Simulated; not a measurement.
Consider the redistribution: `B[SiH2]N[SiH2]F` + `C=CN(C)[SiH3]` → `BN([SiH3])C=C` + `C[SiH2]N[SiH2]F`.

Isolated molecules relaxed with PBE0-D4/def2-TZVP; ΔE leaves out vibrations. CBS: MP2 limit from def2 TZ/QZ plus the TZ coupled-cluster correction, frozen cores. Functionals use def2-TZVPP. B3LYP here is the variant with VWN-RPA as its local correlation; programs differ in this. One conformer a species, not always the lowest.

`B[SiH2]N[SiH2]F`:

```xyz
12

B    -0.060   -0.398    1.668
Si   -1.394   -0.258    0.152
N    -0.376    0.239   -1.194
Si    1.282    0.458   -0.934
F     1.565   -0.407    0.428
H     0.173   -1.440    2.200
H     0.273    0.603    2.232
H    -2.468    0.749    0.398
H    -2.093   -1.519   -0.228
H    -0.747    0.247   -2.131
H     1.721    1.825   -0.576
H     2.125   -0.099   -2.017
```

`C=CN(C)[SiH3]`:

Cartesian coordinates in Å:
```
C -1.446 0.193 1.628
C -1.144 0.128 0.328
N 0.117 0.055 -0.226
C 1.240 0.053 0.683
Si 0.376 -0.240 -1.912
H -2.482 0.269 1.928
H -0.699 0.176 2.410
H -1.944 0.143 -0.408
H 1.230 0.951 1.310
H 1.225 -0.822 1.342
H 2.177 0.043 0.121
H 0.755 -1.653 -2.199
H 1.486 0.625 -2.388
H -0.891 0.078 -2.616
```

`BN([SiH3])C=C`:

Cartesian coordinates in Å:
```
B -0.834 1.754 -0.022
N -0.238 0.479 0.003
Si -0.834 -0.781 1.086
C 0.847 0.193 -0.841
C 1.497 -0.964 -0.915
H -0.399 2.580 -0.772
H -1.757 1.984 0.701
H -1.275 -1.957 0.293
H -1.965 -0.210 1.845
H 0.252 -1.208 2.004
H 1.139 1.030 -1.467
H 1.244 -1.828 -0.311
H 2.323 -1.072 -1.605
```

`C[SiH2]N[SiH2]F`:

```xyz
13

C     0.143   -1.525   -1.494
Si    0.486    0.222   -0.943
N    -0.603    0.766    0.297
Si   -0.290    0.969    1.959
F    -0.463   -0.393    2.789
H     0.229   -2.220   -0.655
H    -0.864   -1.616   -1.909
H     0.852   -1.830   -2.268
H     0.388    1.130   -2.119
H     1.846    0.326   -0.352
H    -1.571    0.865    0.022
H    -1.268    1.921    2.532
H     1.117    1.386    2.142
```

Q: Is it downhill or uphill in electronic energy at CCSD(T)/CBS, and by how much? (Estimate.)

A: The calculation gave: Downhill: ΔE = -238.2 kJ/mol.

Q: What do these levels give: r2SCAN-D4, B3LYP-D4, ωB97X-V, ωB97M-V, PBE, r2SCAN, PBE0, CCSD/def2-TZVPP, CCSD(T)/def2-TZVPP, HF/def2-QZVPP, MP2/def2-QZVPP, HF/CBS(def2)? (Best estimate.)

A: the program gave: r2SCAN-D4 -229.9, B3LYP-D4 -234.1, ωB97X-V -226.6, ωB97M-V -235.6, PBE -225.0, r2SCAN -230.4, PBE0 -228.6, CCSD/def2-TZVPP -237.9, CCSD(T)/def2-TZVPP -236.6, HF/def2-QZVPP -248.4, MP2/def2-QZVPP -244.2, HF/CBS(def2) -248.5 kJ/mol.

Largest T1 diagnostic among the species: 0.013.

In def2-TZVPP, CCSD(T) changes the Hartree–Fock value by +11.2 kJ/mol (the triples alone add +1.3 kJ/mol) and MP2 changes it by +4.7 kJ/mol. The D4 term adds +4.2 kJ/mol with B3LYP and +2.0 kJ/mol with PBE0; it sums over pairs of atoms, weighted by their polarisabilities, and B3LYP, whose exchange is more repulsive, gets the larger term.

Wall-clock times of runs on species here (12 to 14 atoms): PBE0-D4/def2-TZVPP single point (4 runs), 3.2 to 3.9 s each on 2 to 4 threads, plus one NVIDIA H100 GPU for one of the runs; B3LYP-D4/def2-TZVPP single point (4 runs), 4.7 to 6.5 s each on 2 to 4 threads, plus one NVIDIA H100 GPU for one of the runs; wB97X-V/def2-TZVPP single point (4 runs), 7.5 to 11 s each on 2 to 4 threads, plus one NVIDIA H100 GPU for one of the runs; wB97M-V/def2-TZVPP single point (4 runs), 9.5 to 16 s each on 2 to 4 threads, plus one NVIDIA H100 GPU for one of the runs; PBE0-D4/def2-TZVP relaxation (4 runs), 19 to 66 s each on 2 to 4 threads, plus one NVIDIA H100 GPU for one of the runs; CCSD(T)/def2-TZVPP single point (4 runs), 9 s to 4.8 min each on 2 to 4 threads, plus one NVIDIA H100 GPU for one of the runs. They ran on various AMD EPYC, Arm Neoverse and Intel Xeon processors. The hosts and some GPUs were shared, and the program was a development build.
